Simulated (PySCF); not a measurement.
Geometry:
| atom | x (Å) | y (Å) | z (Å) |
| --- | --- | --- | --- |
| C1 | 2.459 | 0.175 | 0.144 |
| O2 | 1.128 | 0.616 | 0.212 |
| C3 | 0.266 | -0.312 | 0.814 |
| C4 | -0.156 | -1.532 | 0.018 |
| C5 | -1.441 | -1.197 | 0.018 |
| C6 | -1.242 | 0.095 | 0.769 |
| C7 | -1.556 | 1.367 | 0.003 |
| H8 | 2.560 | -0.715 | -0.487 |
| H9 | 2.852 | -0.055 | 1.143 |
| H10 | 3.032 | 0.992 | -0.291 |
| H11 | 0.627 | -0.561 | 1.826 |
| H12 | 0.404 | -2.363 | -0.370 |
| H13 | -2.335 | -1.659 | -0.362 |
| H14 | -1.713 | 0.120 | 1.755 |
| H15 | -1.195 | 2.233 | 0.552 |
| H16 | -2.630 | 1.460 | -0.139 |
| H17 | -1.067 | 1.348 | -0.966 |

- shielding tensors at PBE0/pcSseg-1 (GIAO)
- geometry from GFN2-xTB
- code: PySCF 2.14.0 with density-fitted response routines
- in vacuum, single conformer, non-relativistic Hamiltonian, one averaged value for each set of equivalent atoms

Predict the 2D correlation tables (HSQC, COSY, HMBC).

Results:



HSQC (one-bond C–H):
| δH | δC |
| --- | --- |
| 6.69 (H12) | 144.8 (C4) |
| 6.66 (H13) | 155.2 (C5) |
| 4.25 (H11) | 82.4 (C3) |
| 3.52 (H8/H9/H10) | 58.2 (C1) |
| 3.07 (H14) | 47.6 (C6) |
| 1.16 (H15/H16/H17) | 17.7 (C7) |

COSY cross peaks (H two or three bonds apart, from the bond graph; peaks can be absent where the dihedral angle is near 90°):
| δH | δH |
| --- | --- |
| 6.69 (H12) | 6.66 (H13) |
| 6.69 (H12) | 4.25 (H11) |
| 6.66 (H13) | 3.07 (H14) |
| 4.25 (H11) | 3.07 (H14) |
| 3.07 (H14) | 1.16 (H15/H16/H17) |

HMBC (two and three bonds, from the bond graph):
| δH | δC |
| --- | --- |
| 6.69 (H12) | 155.2 (C5), 82.4 (C3), 47.6 (C6) |
| 6.66 (H13) | 144.8 (C4), 82.4 (C3), 47.6 (C6), 17.7 (C7) |
| 4.25 (H11) | 155.2 (C5), 144.8 (C4), 58.2 (C1), 47.6 (C6), 17.7 (C7) |
| 3.52 (H8/H9/H10) | 82.4 (C3) |
| 3.07 (H14) | 155.2 (C5), 144.8 (C4), 82.4 (C3), 17.7 (C7) |
| 1.16 (H15/H16/H17) | 155.2 (C5), 82.4 (C3), 47.6 (C6) |

Chemical shifts δ = σref − σ; ¹H, ¹³C vs TMS, all at this level.

Short H···H contacts in this conformer between protons four or more bonds apart (candidates for NOE cross peaks, intensity ∝ r⁻⁶): H9···H11 2.38 Å, H8···H12 2.72 Å.

Shifts are as computed. Against solution values, carbons near 30 ppm lie about +3 ppm off and those near 130 ppm about +5 ppm. Of 1313 compounds with measured shifts, 239 miss one by over three times the rms of a fit or turn the order of signals round; such compounds aren't used in these exercises.

The PBE0/pcSseg-1 NMR shielding run behind this (17 atoms in its input) took 24 s (wall time) on one thread of Intel Xeon Platinum 8375C, with a peak memory of 0.76 GiB. The host was shared with other jobs, which can slow a run.
